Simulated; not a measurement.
Reactions of C2H7BFN, SMILES `CBNCF`.

Gas-phase electronic energies from the program, PBE0-D4/def2-TZVP geometries. CCSD(T)/CBS adds triple-zeta CCSD(T) − MP2 to the extrapolated MP2 energy (def2 sets, frozen cores). This one scheme is used for every species, atoms too. DFT in def2-TZVPP. No spin–orbit coupling; open shells (•) take unrestricted orbitals. Spin–orbit coupling would lower the free atoms: a little for B, C, F. Bonds to Br are less sure, by a few kJ/mol each and by 10 to 20 or more in all where they break to atoms, as the def2 sets lack core-valence functions. Scalar relativity is left out up to krypton. Each species was taken in one conformer, which may not be the lowest. Close contacts that the SMILES don't draw, and that count in the energies: Br···B 2.47 Å in `CBCBr`.

| reaction | CCSD(T)/CBS(def2) (kcal/mol) |
| --- | --- |
| `CBNCF` → `CBN` + `[CH]F` | 87.0 |
| `CBNCF` + `O[SiH](O)F` → `CBO[SiH](O)F` + `NCF` | -0.8 |
| `CBNCF` + `CCS[SiH2]Cl` → `CBSCC` + `FCN[SiH2]Cl` | 10.4 |
| `CBNCF` → `CC(N)BF` | -2.7 |
| `CBNCF` + `[AlH2][CH2][SiH3]` → `CB[CH2][AlH2]` + `FCN[SiH3]` | ? |
| `CBNCF` + `CBr` → `CBCBr` + `NCF` | ? |
| `CBNCF` → `BNC(C)F` | 5.8 |
| `CBNCF` + H–F → `CBF` + `NCF` | -3.0 |
| `CBNCF` → B• + 2 C• + F• + 7 H• + N• | ? |
| `CBNCF` + `C=C=C` → `C=C=CCF` + `CBN` | -2.5 |

Question: Fill in the missing values. (An estimate is asked.)

Answer: the program gave: `CBNCF` + `[AlH2][CH2][SiH3]` → `CB[CH2][AlH2]` + `FCN[SiH3]`: +16.0 kcal/mol; `CBNCF` + `CBr` → `CBCBr` + `NCF`: +27.6 kcal/mol; `CBNCF` → B• + 2 C• + F• + 7 H• + N•: +1105.4 kcal/mol.

Largest T1 diagnostic: 0.018, for `[CH]F`.

Wall times of runs on species here (2 to 14 atoms): PBE0-D4/def2-TZVPP single point (20 runs), 0.15 to 4.3 s each on 2 to 4 threads; CCSD(T)/def2-TZVPP single point (20 runs), 0.25 s to 5.7 min each on 2 to 4 threads, plus one NVIDIA H100 GPU for one of the runs. They ran on various AMD EPYC, Arm Neoverse and Intel Xeon processors (where recorded). Some hosts and some GPUs were shared, and the program was a development build.
